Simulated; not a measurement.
Pa53+, 38 electrons, occupied as [Kr] 4d2 (the NIST ground configuration). All-electron calculation, scalar-relativistic Kohn-Sham, r2SCAN, spin-polarised, spherical densities, finite nucleus; open shells are filled with parallel spins first (spin-orbit coupling, left out, can overturn this in heavy ions); meta-GGA in the generalised Kohn-Sham scheme; Fermi nuclear charge, rms radius 5.6995 fm. Program: a radial shooting solver on a logarithmic mesh with Libxc functionals.

Normalised radial functions P(r) = r R(r), r in bohr:

```
   r/bohr * 3d down (the largest magnitude, 2.72, reaches the edge; | marks zero)
0.0006217 *
0.0008839 *
 0.001267 *
 0.001816 *
 0.002582 *
 0.003701 *
 0.005305 *
 0.007543 *
  0.01081 |*
  0.01537 | *
  0.02204 |     *
  0.03158 |           *
  0.04491 |                      *
  0.06437 |                                      *
  0.09226 |                                                    *
   0.1312 |                                                      *
    0.188 |                                      *
   0.2674 |               *
   0.3832 |  *
   0.5493 *
    0.781 *
```

3d down: eigenvalue -6216.3 eV, 0 radial nodes, <r> = 0.137 bohr, 90 % of the charge inside 0.212 bohr.

Time and hardware: the calculation behind this took 0.16 s (wall time) on one thread (processor not recorded).
